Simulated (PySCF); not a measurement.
# Computed structure and properties of Sm(NC)3

System: Sm(NC)3 (singlet in the valence; each metal's 4f electrons, 5 of them, lie in its core potential, out of spins and levels); start: template (D3h). Method: PySCF 2.14.0, RKS PBE0, Sm lcecp-1-SVP with ECP51, N def2-SVP, C def2-SVP; non-relativistic Hamiltonian with scalar-relativistic core potentials where named; density fitting; no spin-orbit coupling.

Input of the relaxation:

```python
mol = gto.M(atom='''
Sm    -0.00000     0.00000     0.00000
N      2.37846     0.00001    -0.00000
C      3.55845     0.00001    -0.00000
N     -1.18924     2.05980    -0.00000
C     -1.77923     3.08171    -0.00000
N     -1.18922    -2.05981     0.00000
C     -1.77922    -3.08172     0.00000''',
    basis={'Sm': 'lcecp-1-SVP', 'N': 'def2-SVP', 'C': 'def2-SVP'},
    ecp={'Sm': 'lcecp-1-SVP'},
    charge=0, spin=0)
mf = dft.RKS(mol, xc='PBE0')
mf.grids.atom_grid = (50, 194)  # f atoms: unpruned, at least (60, 302)
mf = mf.density_fit()  # fitting sets: Sm AutoAux, N def2-universal-JKFIT, C def2-universal-JKFIT
mf.conv_tol = 1e-08; mf.max_cycle = 55
mf.kernel(dm0)  # dm0: converged density of the start geometry
# quasi-Newton relaxation in Cartesian coordinates to a largest gradient under 0.00045 Eh/bohr, steps kept in the point group
```

Run from Python with OMP_NUM_THREADS=2; the lines above give its settings. Where DIIS fails, smearing, a level shift and second-order steps follow.
It took 25 s on 2 threads of Arm Neoverse V1, with other jobs on the host, from the converged density of the start.

Course of the relaxation:

| step | energy above end (eV) | largest force component within the symmetry (eV/Å) |
| --- | --- | --- |
| 0 | 0.3310 | 2.248 |
| 1 | 0.1119 | 1.169 |
| 2 | 0.0035 | 0.172 |
| 3 | 0.0000 | 0.018 |
| 4 | 0.0000 | 0.001 |

Relaxed geometry (D3h):

```xyz
7

Sm    0.0000    0.0000    0.0000
N     2.2506    0.0000    0.0000
C     3.4376    0.0000    0.0000
N    -1.1253    1.9490    0.0000
C    -1.7188    2.9771    0.0000
N    -1.1253   -1.9490    0.0000
C    -1.7188   -2.9771    0.0000
```

| contact | Å |
| --- | --- |
| Sm1–N2 (NC) | 2.251 |
| Sm1–N4 (NC) | 2.251 |
| Sm1–N6 (NC) | 2.251 |

On the finer grid (75, 302):

- HOMO: -8.69 eV
- LUMO: -3.48 eV
- Dipole about the centre of mass: 0.00 D
- Set of Mulliken populations of Sm1 outside the core potential: s 2.19, p 6.24, d 1.08, f 0.07
- D3(BJ) dispersion energy (not in the energies): -0.172 eV

| atom | Mulliken (e) | Löwdin (e) | spin (e) |
| --- | --- | --- | --- |
| Sm1 | 1.42 | 0.93 | 0.00 |
| N2 | -0.37 | -0.26 | 0.00 |
| C3 | -0.10 | -0.05 | 0.00 |
| N4 | -0.37 | -0.26 | 0.00 |
| C5 | -0.10 | -0.05 | 0.00 |
| N6 | -0.37 | -0.26 | 0.00 |
| C7 | -0.10 | -0.05 | 0.00 |

The 4f levels lie in the core potential and are missing. Their spin isn't counted.

On the grid (50, 194), as all that follows. Harmonic modes: a minimum within the noise of the softest modes; lowest -20 cm⁻¹ (negative: unstable), highest 2151 cm⁻¹, zero-point energy 0.529 eV.

Taking off one NC (charge -1, singlet; the rest: singlet) in vacuum, both parts rigid, costs 8.80 eV; the small basis without counterpoise inflates it. Most of it is the attraction of opposite charges; other ways to part are cheaper, and one spin state was tried for the rest.

Rigid scan of NC along the line from its metal:

| distance to N2 (Å) | energy (eV) |
| --- | --- |
| 1.95 | 0.914 |
| 2.05 | 0.353 |
| 2.15 | 0.077 |
| 2.25 | 0.000 |
| 2.35 | 0.060 |
| 2.45 | 0.211 |
| 2.65 | 0.667 |
| 2.95 | 1.479 |
| 3.35 | 2.490 |
| 3.85 | 3.470 |

One start shape was tried, so this needn't be the lowest isomer.

An lcecp potential fixes the number of 4f electrons, so in runs with it no electron can move into or out of that shell.
